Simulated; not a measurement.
Input:

Input:
```yaml
crystal:
  periodic: [false, false, false]
  atoms:
    - {symbol: Zn, position_ang: [0.00000000, 0.00000000, 0.00000000]}
basis:
  gaussian:
    orbitals: def2-TZVPD
hamiltonian:
  xc: {name: CAM-B3LYP}
magnetization: {spin_polarized: true, initial_magnetization: 2}
scf: {lower_state_search: full}
```

### Question
Which total energy does the run end on?

### Answer
-1779.36091 Eh (CAM-B3LYP/def2-TZVPD). This is the triplet that the input sets (3d¹⁰4s¹4p¹, ⟨S²⟩ = 2.00), an excited state: the zinc atom's ground state is the closed-shell 3d¹⁰4s² singlet. The basis has 51 functions.
